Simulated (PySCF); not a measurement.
C4H8NPSi.
SMILES with atom numbers: `[CH3:1][n:2]1[cH:3][cH:4][p:5][c:6]1[SiH3:7]`

NICS is the negative of the GIAO shielding at a point without a nucleus: at the ring centre (0) and 1 Å above and below it (1); zz is the component along the ring normal. Level: GIAO PBE0/pcSseg-1 (PySCF, non-relativistic, gas phase) on the GFN2-xTB geometry, one conformer.

Ring bond lengths (Å), with Mayer bond orders in brackets: N2–C3 1.352 (1.15), C3–C4 1.363 (1.50), C4–P5 1.754 (1.26), P5–C6 1.737 (1.40), C6–N2 1.360 (1.17).

Problem. Give the NICS values of each ring in ppm.

Solution. 
```csv
ring,type,NICS(0),"NICS(1), two faces","NICS(1)zz, two faces",rms pucker (Å),"centre to ring atoms, mean (Å)"
N2–C3–C4–P5–C6,5-membered ring with N and P; formal bonds all aromatic,-12.6,-11.6 / -11.6,-29.0 / -28.9,0.00,1.28
```

Problem. What can be read from them?

Solution. 
- N2–C3–C4–P5–C6: mean NICS(1)zz -28.9 ppm, shielded.

Problem. What does the geometric index give? HOMA = 1 − mean of α(R − Ropt)² over the ring bonds, with Krygowski's 1993 parameters (CC: Ropt 1.388 Å, α 257.7 Å⁻²; CN: Ropt 1.334 Å, α 93.52 Å⁻²; CP: Ropt 1.698 Å, α 118.91 Å⁻²).

Solution. 
- N2–C3–C4–P5–C6: HOMA 0.84; the largest term is that of C4–P5, α(R − Ropt)² = 0.37.

Problem. At the second NICS(1) probe listed for ring N2–C3–C4–P5–C6, 1 Å off the ring, what do the in-plane components average?

Solution. The isotropic value is a third of the trace: (3 × -11.6 − (-28.9))/2 = -2.9 ppm.

Problem. What are the shieldings of the ring atoms and their hydrogens in the same run (means over atoms taken as equivalent)?

Solution. 
```tsv
atoms	environment	σ isotropic (ppm)
N2	pyrrole-type nitrogen	61.5
C3	aromatic CH next to a ring nitrogen	45.5
C4	aromatic CH carbon	48.3
P5	phosphorus bonded to 2 C	128.7
C6	substituted aromatic carbon	26.2
H on C3	aromatic hydrogen	24.02
H on C4	aromatic hydrogen	24.30
```

Timing: the PBE0/pcSseg-1 NMR shielding run behind this (15 atoms in its input) needed 21 s of wall time on one thread (processor not recorded).
